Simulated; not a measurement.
All numbers were calculated with an electronic-structure code.

A structure relaxed at PBE0-D4/def2-TZVP, charge 0, multiplicity 1:

```json
{"atom": "N1", "x (Å)": "0.5142", "y (Å)": "1.1691", "z (Å)": "-1.0591"}
{"atom": "B2", "x (Å)": "-0.2191", "y (Å)": "0.4285", "z (Å)": "-0.1556"}
{"atom": "B3", "x (Å)": "-1.1106", "y (Å)": "-0.2190", "z (Å)": "0.9415"}
{"atom": "C4", "x (Å)": "0.1292", "y (Å)": "-1.0015", "z (Å)": "0.6414"}
{"atom": "H5", "x (Å)": "0.3536", "y (Å)": "2.1533", "z (Å)": "-1.1877"}
{"atom": "H6", "x (Å)": "1.2146", "y (Å)": "0.7847", "z (Å)": "-1.6706"}
{"atom": "H7", "x (Å)": "-2.1823", "y (Å)": "-0.6110", "z (Å)": "1.2637"}
{"atom": "H8", "x (Å)": "1.1546", "y (Å)": "-0.6149", "z (Å)": "0.6291"}
{"atom": "H9", "x (Å)": "0.1458", "y (Å)": "-2.0892", "z (Å)": "0.5973"}
```

**Question.** Give its formula and SMILES.

**Answer.** CH5B2N, `NB1BC1`.

**Question.** Summarise the bond lengths by kind.

**Answer.** 1 × B–N 1.379 Å; 2 × H–N 1.006 Å; 1 × B–B 1.555 Å; 2 × B–C 1.497 to 1.674 Å; 1 × B–H 1.186 Å; 2 × C–H 1.089 to 1.096 Å.

Wall times of runs on this molecule (9 atoms): PBE0-D4/def2-TZVP relaxation, 22 s; PBE0-D4/def2-TZVP vibrational analysis, 94 s. They ran on 2 threads of Arm Neoverse V1. The hosts were shared with other jobs. The program was a development build.
